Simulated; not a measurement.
A single point on `Fc1c(F)c(F)c(F)c(F)c1F`.

```yaml
crystal:
  periodic: [false, false, false]
  atoms:
    - {symbol: F, position_ang: [1.802115, -1.734521, -1.052759]}
    - {symbol: C, position_ang: [0.925315, -0.889845, -0.537254]}
    - {symbol: C, position_ang: [-0.017725, -0.286370, -1.353575]}
    - {symbol: F, position_ang: [-0.040637, -0.555316, -2.647840]}
    - {symbol: C, position_ang: [-0.936610, 0.598858, -0.813460]}
    - {symbol: F, position_ang: [-1.836504, 1.174827, -1.592191]}
    - {symbol: C, position_ang: [-0.912489, 0.880641, 0.542976]}
    - {symbol: F, position_ang: [-1.789423, 1.725340, 1.058190]}
    - {symbol: C, position_ang: [0.030493, 0.277158, 1.359248]}
    - {symbol: F, position_ang: [0.053614, 0.545962, 2.653548]}
    - {symbol: C, position_ang: [0.949436, -0.608106, 0.819125]}
    - {symbol: F, position_ang: [1.849215, -1.183928, 1.598091]}
basis:
  gaussian: {orbitals: def2-TZVPP}
hamiltonian: {xc: pbe}
correlation: {method: rpa}
```

```sh
$ dft run in.yaml --threads 2 --pin off --events-out ev --progress --plain --max-ram 22528MiB --backend cuda --devices 0, --max-vram 18GiB
```

It prints (some lines left out):

```
Functional definition: PBE
2484 factors; integrals over basis functions are off by at most 8.0e-4 eV
mean field evaluation 1: about -22500.4949 eV, gradient 6.1e1 eV
mean field evaluation 2: about -22500.4702 eV, gradient 6.1e1 eV
mean field evaluation 4: about -22506.6835 eV, gradient 3.2e1 eV
mean field evaluation 8: about -22508.1061 eV, gradient 5.7e-1 eV
mean field evaluation 16: about -22508.1067 eV, gradient 3.6e-5 eV
mean field -22508.10667310 eV, -827.1576636939 hartree, gradient 4.9e-6 eV, S^2 0.000000; 0 other end points of the search recorded, 0 dependent functions left out
12 core orbitals not correlated: weight in the atoms' cores, before any rotation towards them, 1.000 or more for the frozen orbitals, at most 0.000 for the correlated occupied ones
reference -22421.37739491 eV, -823.9704215075 hartree; 33, 33 occupied and 327, 327 virtual orbitals, 2484 factors
Total energy: -22517.76818613 eV, -827.5127177487 hartree
```

Run time 6.5 s (2 threads of an AMD EPYC 7R13 on a shared host and a share of an NVIDIA H100 80 GB); peak host memory 1.8 GiB.
